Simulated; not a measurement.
The numbers below are computed, except where a source is named.
Level of theory: non-relativistic Kohn-Sham, TPSS, spin-polarised, spherical densities, point nucleus; open shells are filled with parallel spins first (spin-orbit coupling, left out, can overturn this in heavy ions); meta-GGA in the generalised Kohn-Sham scheme (a radial shooting solver on a logarithmic mesh with Libxc functionals). Each species is in its NIST ground configuration. Rank Cs, Rb, K, Fr by mean radius of the outermost orbital (bohr), largest first.

Answer. Fr 6.26, Cs 5.98, Rb 5.37, K 5.05.

Time and hardware: 8 timed runs behind this took 0.1 to 0.21 s of wall time each (median 0.17 s), on one thread (processor not recorded).
